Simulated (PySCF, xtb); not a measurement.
1-butanol (C4H10O), SMILES C(C)CCO.

GFN2-xTB (xtb) at its own geometry gives an orbital gap of 12.11 eV and a dipole moment of 1.69 D.

Coordinates come from a TPSSh-D3(BJ)/def2-SVP optimisation. Other conformers were not sampled.

What does PBE/def2-TZVP run with PySCF give? (Estimate from the structure and the level; the computed values follow.)

gap 6.35 eV (levels -6.09 and 0.26 eV), dipole 1.46 D.
